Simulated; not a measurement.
Reactions of C4H9F, SMILES `CC(C)CF`.

Isolated molecules relaxed with PBE0-D4/def2-TZVP; ΔE leaves out vibrations. CCSD(T)/CBS is the MP2 limit (def2-TZVPP, def2-QZVPP) plus CCSD(T) − MP2 in def2-TZVPP, frozen cores. This one scheme is used for every species. Functionals use def2-TZVPP. B3LYP here is the variant with VWN-RPA as its local correlation; programs differ in this. Triplets are unrestricted, without spin–orbit coupling. For Se outer-core shells are correlated without core-valence functions, which leaves a few kJ/mol of doubt a bond. Scalar relativity is left out up to krypton. Each species was taken in one conformer, which may not be the lowest.

```tsv
reaction	CCSD(T)/CBS(def2) (kJ/mol)
`CC(C)CF` → `CCC` + `[CH]F`	381
`CC(C)CF` + H₂O → `CC(O)CF` + CH₄	28
`CC(C)CF` + `NC(O)(F)F` → `COC(N)(F)F` + `CCCF`	?
`CC(C)CF` + `NCF` → `FCNCF` + `CCC`	16
`CC(C)CF` + `[Cl][Al]([Cl])[SeH]` → `C[Se][Al]([Cl])[Cl]` + `CCCF`	14
`CC(C)CF` → `CCCF` + `[CH2]` (triplet)	?
`CC(C)CF` + H₂ → `CC(C)C` + H–F	-102
`CC(C)CF` + H₂ → `CCCF` + CH₄	?
`CC(C)CF` → `CCC(C)F`	-14
`CC(C)CF` → `CC(C)F` + `[CH2]` (triplet)	422
```

(1) Fill in the missing values. (Best estimate.)

Largest T1 diagnostic: 0.018, for `[CH]F`.

Answers

(1) The calculation gave: `CC(C)CF` + `NC(O)(F)F` → `COC(N)(F)F` + `CCCF`: +50.1 kJ/mol; `CC(C)CF` → `CCCF` + `[CH2]` (triplet): +440.8 kJ/mol; `CC(C)CF` + H₂ → `CCCF` + CH₄: -62.3 kJ/mol.

Wall times of runs on species here (2 to 14 atoms): PBE0-D4/def2-TZVPP single point (19 runs), 0.05 to 4.7 s each; PBE0-D4/def2-TZVP vibrational analysis (17 runs), 0.15 s to 3.3 min each. They ran on 2 to 4 threads of various AMD EPYC, Arm Neoverse and Intel Xeon processors (where recorded). Some hosts were shared with other jobs. The program was a development build.
